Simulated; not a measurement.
Question: The mean radii <r> (bohr) of the occupied orbitals of an atom or ion are listed with their occupations. Method: Dirac Kohn-Sham, exchange-only B88, spin-unpolarised, spherical densities, point nucleus; computed with a radial shooting solver on a logarithmic mesh with Libxc functionals.

orbital  occ.       <r>
1s1/2       2  0.009897
2s1/2       2   0.04070
2p1/2       2   0.03180
2p3/2       4   0.04509
3s1/2       2    0.1080
3p1/2       2    0.1002
3p3/2       4    0.1239
3d3/2       4    0.1056
3d5/2       6    0.1121
4s1/2       2    0.2320
4p1/2       2    0.2282
4p3/2       4    0.2716
4d3/2       4    0.2631
4d5/2       6    0.2746
4f5/2       6    0.2540
4f7/2       8    0.2594
5s1/2       2    0.4602
5p1/2       2    0.4694
5p3/2       4    0.5553
5d3/2       4    0.5889
5d5/2       6    0.6149
6s1/2       2    0.9499
6p1/2       2     1.022
5f5/2       6    0.7238
5f7/2       8    0.7417
6p3/2       4     1.267
7s1/2       1     2.587
6d3/2       4     1.772
6d5/2       6     1.968

Name the element and its charge. Open shells, if any, fill j = l - 1/2 first.

Answer: Z = 111, roentgenium, charge 0: Rg in [Rn] 5f14 6d10 7s1. The 1s radius gives Z: for a bare nucleus <r> = (2 gamma + 1)/(2Z) with gamma = sqrt(1 - (Z/c)^2), 0.009788 bohr for Z = 111, and screening makes it slightly larger (0.009897 here). The occupations add up to 111, and the charge is Z minus that.

Run time: the calculation behind this needed 0.25 s on one thread (processor not recorded).
